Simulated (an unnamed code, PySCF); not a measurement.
Species: CH₇BN₂O, net charge 0, singlet state. 
Geometry from a B3LYP-D3(BJ)/def2-TZVP (unnamed code) optimisation:
```xyz
12

C      1.9003     0.2423    -0.1613
O      0.7962    -0.4281     0.4031
B     -0.5029    -0.0908     0.0664
N     -0.7934     0.9468    -0.8639
N     -1.5283    -0.8389     0.7021
H      1.9302     0.1280    -1.2507
H      2.8078    -0.1957     0.2537
H      1.8924     1.3111     0.0807
H     -1.7289     1.2048    -1.1198
H     -0.0889     1.4901    -1.3266
H     -1.3079    -1.5679     1.3561
H     -2.5095    -0.6994     0.5502
```

PBE beside other levels, property by property. Cores are frozen in the correlated levels unless marked. UHF or UKS for open shells. Spin-orbit coupling is left out. No relativistic terms. Basis-set limits of correlation are two-point, X^-3; Hartree-Fock from the larger set. The bracket is a focal-point correction in the basis named. Rows marked 298 K are enthalpies with B3LYP-D3(BJ) harmonic zero-point and thermal terms. Atomisation energies are electronic, to ground-state atoms; the column to compare with has the core term from cc-pwCVTZ added, other frozen-core levels have none. Vertical energies are electronic, to the SCF solution reached for that spin. Frequencies are from the unnamed code or PySCF. The coupled-cluster column (unnamed code) is a level with limits of its own: (a) RI-MP2/CBS(aug-cc-pVTZ,aug-cc-pVQZ)+[CCSD(T)-MP2]/aug-cc-pVTZ; (b) CCSD(T)/CBS(aug-cc-pVTZ,aug-cc-pVQZ); (c) CCSD(T)/CBS(cc-pVTZ,cc-pVQZ).

```csv
property,PBE/def2-TZVPD (unnamed code),SVWN5/def2-TZVPD (unnamed code),wB97M-V/def2-TZVPD (unnamed code),wB97X-V/def2-TZVPD (unnamed code),coupled cluster
"C-H bond dissociation enthalpy, 298 K, to [CH2]OB(N)N + H atom (kcal/mol)",90.8,101.4,95.3,94.9,96.7 (c)
"proton affinity at N, enthalpy at 298 K, to COB(N)[NH3+] (kcal/mol)",214.5,207.5,212.0,215.2,215.2 (c)
"B-N bond dissociation enthalpy, 298 K, to CO[B]N + [NH2] (NH2) (kcal/mol)",122.6,144.3,129.7,128.1,128.1 (c)
atomisation energy (kcal/mol),1151.4,1299.6,1135.0,1132.1,1132.3 (b)
vertical triplet-singlet gap (eV),5.16,5.27,5.97,6.06,5.89 (a)
"H-N bond dissociation enthalpy, 298 K, to COB([NH])N + H atom (kcal/mol)",109.3,125.7,112.7,111.6,113.9 (c)
vertical ionisation energy to the doublet (eV),8.70,8.91,9.27,9.28,9.44 (a)
```

As the rows show:
- C-H bond dissociation enthalpy, 298 K, to [CH2]OB(N)N + H atom: PBE lies 5.9 kcal/mol below coupled cluster.
- proton affinity at N, enthalpy at 298 K, to COB(N)[NH3+]: PBE lies 0.7 kcal/mol below coupled cluster.
- B-N bond dissociation enthalpy, 298 K, to CO[B]N + [NH2] (NH2): PBE lies 5.5 kcal/mol below coupled cluster.
- atomisation energy: PBE lies 19.1 kcal/mol above coupled cluster.
- vertical triplet-singlet gap: PBE lies 0.73 eV below coupled cluster.
- H-N bond dissociation enthalpy, 298 K, to COB([NH])N + H atom: PBE lies 4.6 kcal/mol below coupled cluster.
- vertical ionisation energy to the doublet: PBE lies 0.74 eV below coupled cluster.
